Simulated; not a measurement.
The gradient vanishes at this geometry of Al2H4O2 (point group C2v).

```xyz
8

Al     2.0226    -0.2982    -0.2137
O     -1.4371    -1.1124     0.8960
O     -1.2112     1.5027    -0.6162
Al    -0.5227     0.0770     0.0552
H      2.9460     0.7599    -0.9841
H      2.7430    -1.5984     0.3830
H     -2.3912    -1.0644     1.0488
H     -2.1495     1.7338    -0.5687
```
Charge 0, spin multiplicity 1.

Problem. Minimum or saddle, according to PBE/def2-TZVP, restricted as run?

Solution. First-order saddle, 73i cm⁻¹. Vibrational wavenumbers (cm⁻¹): 73i, 100, 174, 198, 288, 342, 352, 387, 518, 551, 602, 743 (the lowest ones). The lowest imaginary mode moves mainly H6, H5. Stepping along it and relaxing lowers the energy by 0.037 eV: the bonds are kept (that point against this one: another conformation, H–Al–Al–O torsions 90° against 0/180°), and the point group is then C2v (minimum). Another start of this set ends 1.43 eV lower than the final point ([OH][AlH][O][AlH2]; Cs).
